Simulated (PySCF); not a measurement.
This PySCF input asks for the NMR shieldings of SMILES ClB(Cl)C[C]1([GaH2])CC1, C4H8BCl2Ga; the geometry comes from GFN2-xTB.

```python
import basis_set_exchange as bse
import numpy as np
from pyscf import gto, dft
from pyscf.prop import nmr

atoms = """
Cl    2.364319    0.441926    2.374771
B     2.140656   -0.044739    0.739329
Cl    3.075473   -1.366185    0.158084
C     1.091473    0.693658   -0.198462
C    -0.337719    0.115931   -0.182927
Ga   -1.617326    1.128551   -1.382595
C    -0.569229   -1.369010   -0.052426
C    -0.919670   -0.465330    1.082163
H     1.428683    0.670810   -1.242699
H     1.006708    1.750971    0.084677
H    -1.142254    2.397493   -2.207213
H    -3.131453    0.674999   -1.515132
H    -1.392157   -1.804021   -0.613135
H     0.281442   -2.026426    0.050318
H    -1.975242   -0.297219    1.278835
H    -0.311302   -0.492465    1.974050
"""
names = dict.fromkeys(["Cl", "B", "C", "Ga", "H"], "pcSseg-1")
basis = {el: gto.basis.parse(bse.get_basis(n, elements=[el], fmt="nwchem")) for el, n in names.items()}
mol = gto.M(atom=atoms, basis=basis, charge=0, verbose=0)
mf = dft.RKS(mol, xc="PBE0")
mf.grids.level = 2
mf.grids.alignment = dft.numint.BLKSIZE   # the property module wants whole blocks of grid points
mf.conv_tol = 1e-9
mf.kernel()

calc = nmr.RKS(mf)   # GIAO
C = mf.mo_coeff
Co = C[:, mf.mo_occ > 0]
resp = mf.gen_response(singlet=True, hermi=2)
def vind(x):   # induced exchange potential for any number of trial vectors
    d = np.einsum("pi,xij,qj->xpq", C, 2 * x.reshape(-1, C.shape[1], Co.shape[1]), Co, optimize=True)
    return np.einsum("xpq,pi,qj->xij", resp(d - d.transpose(0, 2, 1)), C, Co, optimize=True).ravel()
mo1, _ = nmr.rhf.solve_mo1(calc, with_cphf=vind)
sigma = calc.kernel(mo1)
for i, s in enumerate(sigma):   # ppm
    print("%2d %-2s %9.2f" % (i, mol.atom_pure_symbol(i), np.trace(s) / 3))
```

**Question.** What does it print?

**Answer.** 
```
 0 Cl    632.19
 1 B      35.55
 2 Cl    632.10
 3 C     147.55
 4 C     163.55
 5 Ga   1125.26
 6 C     178.94
 7 C     179.02
 8 H      29.09
 9 H      29.06
10 H      24.83
11 H      25.39
12 H      30.93
13 H      30.90
14 H      30.94
15 H      30.92
```

These numbers come from an equivalent density-fitted implementation of the same equations, which agrees with the script to about 0.01 ppm for H and up to a few tenths of a ppm for heavy atoms, so last digits may differ.

Relativistic effects, spin–orbit coupling among them, are left out; they matter for Ga and for the light atoms bonded to it.

Size and cost of the density-fitted run: 214 basis functions, 50 s wall time on 1 thread of an Arm Neoverse V1, shared host; peak memory 1.1 GiB.
